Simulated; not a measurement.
Problem. The nobelium ion No+, [Rn] 5f14 7s1. Method: non-relativistic Kohn-Sham, exchange-only LDA, spin-polarised, spherical densities, point nucleus; computed with a radial shooting solver on a logarithmic mesh with Libxc functionals. Every spin shell is full or empty, so the densities are truly spherical. Functionals are evaluated on that one density, not self-consistently. Rank these exchange functionals by their error against the exact value of the orbitals, and give that value: LDA, PBE, PBEsol, PW91, AM05, SOGGA, G96, EV93, APBE, revTPSS, SCAN, Tao-Mo, TASK.

Solution. Exact: -511.416 hartree. From best to worst, with 100 (|E| - |E exact|)/|E exact| (equal figures are ties): SCAN +0.02, PW91 +0.08, APBE +0.24, PBE -0.28, G96 +0.52, EV93 -0.53, Tao-Mo -0.78, revTPSS -0.84, PBEsol -1.58, SOGGA -1.58, TASK -1.62, AM05 -3.20, LDA -3.35.

Cost: the calculation behind this took 0.25 s (wall time) on one thread (processor not recorded).
